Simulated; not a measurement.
Relaxation path of [YF3]+ (intended: bonds Y1–F2, Y1–F3, Y1–F4) (every atom displaced at random, sigma 0.20 A). Calculation: PBE0/def2-TZVP with def2 ECPs, unrestricted.

```xyz
4

Y      0.0271     0.1763    -0.0671
F     -1.2175    -1.0267     0.2924
F     -0.5343     1.8481    -0.6500
F      1.7247    -0.9976     0.4247
```
Charge +1, spin multiplicity 2.

Energy above the end point at the optimiser's evaluations (trial steps that it rejected included):

```json
[
 {"evaluation": "1", "kcal/mol": "28.73"},
 {"evaluation": "2", "kcal/mol": "16.59"},
 {"evaluation": "4", "kcal/mol": "14.24"},
 {"evaluation": "5", "kcal/mol": "13.93"},
 {"evaluation": "6", "kcal/mol": "12.97"},
 {"evaluation": "8", "kcal/mol": "12.89"},
 {"evaluation": "9", "kcal/mol": "12.70"},
 {"evaluation": "11", "kcal/mol": "12.49"},
 {"evaluation": "12", "kcal/mol": "12.34"},
 {"evaluation": "13", "kcal/mol": "12.01"},
 {"evaluation": "15", "kcal/mol": "11.76"},
 {"evaluation": "16", "kcal/mol": "11.48"},
 {"evaluation": "17", "kcal/mol": "11.38"},
 {"evaluation": "19", "kcal/mol": "10.32"},
 {"evaluation": "20", "kcal/mol": "6.72"},
 {"evaluation": "22", "kcal/mol": "1.82"},
 {"evaluation": "23", "kcal/mol": "3.60"},
 {"evaluation": "24", "kcal/mol": "0.51"},
 {"evaluation": "26", "kcal/mol": "0.00"},
 {"evaluation": "27", "kcal/mol": "0.00"}
]
```

Distances along the way (Å):

| evaluation | Y1–F2 | Y1–F3 | Y1–F4 |
|---|---|---|---|
| 1 | 1.77 | 1.86 | 2.12 |
| 6 | 1.91 | 1.90 | 2.56 |
| 11 | 1.92 | 1.92 | 2.60 |
| 16 | 1.92 | 1.92 | 2.48 |
| 21 | 1.99 | 1.92 | 2.23 |
| 27 | 2.09 | 1.90 | 2.09 |

Outcome: the intended bonds are there; minimum (Cs). Spin–orbit coupling is left out, which matters for heavy atoms. The multiplicity was held at 2; other spin states were not compared, and one may lie lower. <S²> = 0.76.
